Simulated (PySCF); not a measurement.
# Atomic charges against the basis set

Compound: C2H5ClO2Si.
Cartesian coordinates in Å at the PBE0-D3(BJ)/def2-SVP level; atoms count from 1:
```xyz
11
C2H5ClO2Si angstrom
O      2.3132   -0.1916    0.0756
Si     0.8062   -0.5985    0.5853
O     -0.2069   -1.3893   -0.5074
C     -1.1774   -0.3354   -0.5593
C     -0.5235    0.7397    0.3290
Cl     0.1231    2.1385   -0.5925
H      2.3337    0.4786   -0.6196
H      0.9922   -1.3116    1.8679
H     -1.3402    0.0039   -1.5953
H     -2.1417   -0.6763   -0.1442
H     -1.1465    1.1338    1.1407
```

PBE0 throughout (PySCF), one geometry, spherical d and f functions. One conformer (not necessarily the lowest) at the PBE0-D3(BJ)/def2-SVP geometry, without solvent, vibrations or thermal averaging. The first 7 of 11 kinds of atom are listed.

Mulliken charges (e):

```csv
basis,functions,O1,Si2,O3,C4,C5,Cl6,H7
STO-3G,43,-0.427,+0.884,-0.353,-0.076,-0.219,-0.181,+0.212
6-31G,72,-0.772,+1.201,-0.653,-0.066,-0.738,+0.034,+0.430
pcSseg-0,72,-0.811,+1.550,-0.814,-0.025,-1.063,+0.002,+0.406
6-31G*,102,-0.711,+0.925,-0.560,-0.077,-0.523,-0.064,+0.458
cc-pVDZ,117,-0.329,+0.662,-0.414,+0.209,-0.333,-0.113,+0.182
def2-SVP,117,-0.385,+0.803,-0.492,+0.277,-0.396,-0.142,+0.203
aug-cc-pVDZ,191,-0.736,+1.003,-0.841,+1.096,+0.017,-0.186,+0.158
"6-311+G(2d,p)",208,-0.657,+1.204,-0.603,-0.260,-0.259,-0.118,+0.290
def2-TZVP,228,-0.501,+0.560,-0.375,+0.001,-0.195,-0.168,+0.331
cc-pVTZ,258,-0.344,+0.512,-0.344,+0.076,-0.213,-0.163,+0.212
IGLO-III,278,-0.632,+1.242,-0.583,-0.031,-0.392,-0.029,+0.269
```

IAO charges (e):

| basis | functions | O1 | Si2 | O3 | C4 | C5 | Cl6 | H7 |
| --- | --- | --- | --- | --- | --- | --- | --- | --- |
| STO-3G | 43 | -0.566 | +1.106 | -0.457 | -0.148 | -0.400 | -0.093 | +0.254 |
| 6-31G | 72 | -0.722 | +1.167 | -0.626 | -0.088 | -0.427 | -0.096 | +0.364 |
| pcSseg-0 | 72 | -0.711 | +1.205 | -0.626 | -0.081 | -0.459 | -0.087 | +0.353 |
| 6-31G* | 102 | -0.754 | +1.297 | -0.658 | -0.052 | -0.428 | -0.103 | +0.365 |
| cc-pVDZ | 117 | -0.751 | +1.279 | -0.652 | -0.052 | -0.418 | -0.103 | +0.367 |
| def2-SVP | 117 | -0.749 | +1.295 | -0.655 | -0.047 | -0.422 | -0.095 | +0.363 |
| aug-cc-pVDZ | 191 | -0.772 | +1.294 | -0.665 | -0.056 | -0.418 | -0.106 | +0.377 |
| 6-311+G(2d,p) | 208 | -0.780 | +1.327 | -0.673 | -0.058 | -0.432 | -0.102 | +0.378 |
| def2-TZVP | 228 | -0.782 | +1.342 | -0.675 | -0.055 | -0.437 | -0.100 | +0.376 |
| cc-pVTZ | 258 | -0.778 | +1.328 | -0.670 | -0.056 | -0.432 | -0.102 | +0.376 |
| IGLO-III | 278 | -0.784 | +1.337 | -0.675 | -0.057 | -0.437 | -0.097 | +0.378 |

Q: Which scheme is steadiest as the basis changes?

A: Largest range over the bases for any column: IAO 0.24 e, Mulliken 1.36 e. IAO charges move least and Mulliken charges most, counted in e. Without the minimal STO-3G basis the ranges are IAO 0.17, Mulliken 1.36 e.

Q: How much do the charges still move between the two largest bases, cc-pVTZ and IGLO-III?

A: At most, over all atoms: Mulliken 0.730 e, IAO 0.010 e.

Q: What do the same runs give for the total energy, the frontier levels and the dipole moment?

A: 
```tsv
basis	energy (Eh)	HOMO (eV)	LUMO (eV)	μ (D)
STO-3G	-967.5073	-4.32	4.18	1.37
6-31G	-978.6967	-8.29	-0.09	2.52
pcSseg-0	-977.4658	-8.33	-0.10	2.27
6-31G*	-978.8485	-7.98	0.11	1.68
cc-pVDZ	-978.9002	-7.94	0.15	1.50
def2-SVP	-978.4831	-7.94	0.28	1.65
aug-cc-pVDZ	-978.9298	-8.09	-0.40	1.70
6-311+G(2d,p)	-978.9964	-8.12	-0.41	1.72
def2-TZVP	-979.0240	-8.04	-0.13	1.63
cc-pVTZ	-979.0205	-8.02	-0.08	1.55
IGLO-III	-979.0240	-8.02	-0.09	1.68
```

The dipole is fixed by the density alone, so its range of 1.15 D shows that the density itself changes with the basis, not only its division among atoms.

Run times: 11 timed runs behind this (inputs of 11 atoms) took 3.6 to 31 s of wall time each (median 9.7 s), on one thread of Arm Neoverse V1. Among them: PBE0/STO-3G NMR shielding, 3.6 s; PBE0/6-31G NMR shielding, 7.2 s; PBE0/6-31G* NMR shielding, 8.8 s; PBE0/aug-cc-pVDZ NMR shielding, 20 s; PBE0/def2-TZVP NMR shielding, 25 s; PBE0/IGLO-III NMR shielding, 31 s. Each time covers all that its run computed. The hosts were shared with other jobs.
